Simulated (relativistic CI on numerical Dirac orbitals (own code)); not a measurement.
Electric-dipole transitions in Es65+

These numbers are calculated, not measured: Dirac-Coulomb-Breit CI, KLI orbitals optimised for each configuration, QED by a radiative potential, unscaled Slater integrals (own radial code, finite nucleus).

Configuration list (outside the closed core [Ar] 3d10): 4s²4p⁴, 4s²4p³4d, 4s4p⁵, 4p⁶, 4s²4p³4f, 4s4p⁴4d, 4s4p⁴4f, 4s²4p²4d4f, 4s4p³4d², 4p⁵4d, 4p⁵4f, 4p⁴4d², 4p³4d³, 4p³4d²4f. Double excitations out of closed p, d and f shells are left out; levels of such configurations are missing from the list, as are those of other unlisted configurations, and high levels can miss mixing partners.

```tsv
λ vac (nm)	Lower	Upper	A (s⁻¹)	gf	Branching (%)
1.6873	4s²4p⁴ ³P2 [1]	4s²4p³4d ³P°1 [31]	1.97e+13	2.53e+00	99.4
1.6944	4s²4p⁴ ³P2 [1]	4s²4p³4d ³D°2 [30]	1.66e+13	3.57e+00	100.0
1.6964	4s²4p⁴ ¹S0 [2]	4s²4p³4d ³D°1 [32]	1.62e+13	2.09e+00	96.3
1.7015	4s²4p⁴ ³P2 [1]	4s²4p³4d ³D°3 [29]	1.34e+13	4.08e+00	100.0
1.7172	4s²4p⁴ ¹D2 [12]	4s²4p³4d ¹F°3 [126]	1.02e+13	3.16e+00	100.0
1.8580	4s²4p³4d ³D°3 [9]	4s4p⁴4d ¹D2 [86]	8.35e+12	2.16e+00	58.7
1.8609	4s²4p³4d ³D°2 [3]	4s4p⁴4d ³F3 [59]	2.92e+12	1.06e+00	21.0
1.8683	4s²4p³4d ³F°4 [7]	4s4p⁴4d ³F4 [78]	8.72e+12	4.11e+00	68.5
1.8761	4s²4p³4d ³F°3 [6]	4s4p⁴4d ³F2 [60]	6.24e+12	1.65e+00	48.8
1.8793	4s²4p³4d ³F°3 [6]	4s4p⁴4d ³F3 [59]	1.08e+13	4.01e+00	77.8
1.8803	4s²4p³4d ³F°4 [7]	4s4p⁴4d ³D3 [75]	7.91e+12	2.93e+00	85.4
1.8919	4s²4p³4d ³D°2 [3]	4s4p⁴4d ³D1 [53]	7.59e+12	1.22e+00	93.4
1.9090	4s²4p³4d ³D°3 [9]	4s4p⁴4d ³D3 [81]	6.13e+12	2.34e+00	57.6
1.9365	4s²4p³4d ³D°3 [9]	4s4p⁴4d ³F4 [78]	3.81e+12	1.93e+00	29.9
1.9598	4s²4p⁴ ³P2 [1]	4s4p⁵ ³P°2 [17]	3.61e+12	1.04e+00	98.4
3.2618	4s²4p³4d ³F°3 [6]	4s²4p³4f ³G4 [15]	1.01e+12	1.45e+00	96.2
3.3934	4s²4p⁴ ¹D2 [12]	4s²4p³4d ¹F°3 [43]	2.61e+12	3.16e+00	98.5
3.4319	4s²4p⁴ ³P2 [1]	4s²4p³4d ³D°3 [9]	2.06e+12	2.55e+00	100.0
3.6171	4s²4p³4f ³G5 [19]	4s²4p²4d4f ³H°6 [76]	1.07e+12	2.73e+00	n/a
3.8828	4s²4p³4d ³F°4 [7]	4s²4p³4f ³G5 [19]	6.78e+11	1.69e+00	100.0
```

Terms are leading LS components. Brackets give the number of a level in order of energy, since labels repeat. The list gives strong lines, with weight on those to low levels, without lines whose two gauges differ by over a factor of 2.5, among the lowest 200 of 2773 levels, so that lines to higher ones, which can be the strongest, are missing. Levels whose partners in the same complex of configurations lie outside the list can be far off, and so can their lines. Rates are taken at the computed energies, electric ones in the length gauge.

At this charge energies of transitions that change n are usually good to better than 1 %, and those within a shell (Δn = 0) to a few per cent.

(1) From the table, what is the radiative lifetime of 4s4p⁴4d ³F3?

## Answers

(1) The listed rates from this level add up to about 1.37e+13 s⁻¹, 99 % of its decay; with all channels τ = 7.19e-14 s.

LS names give the leading component of a level, which can be under half, so a name can repeat, a term be missing and a line seem to break the LS rules.

Timing: the calculation behind this took 2.5 s (wall time) on one thread of Arm Neoverse V2. The host was shared with other jobs, which can slow a run.
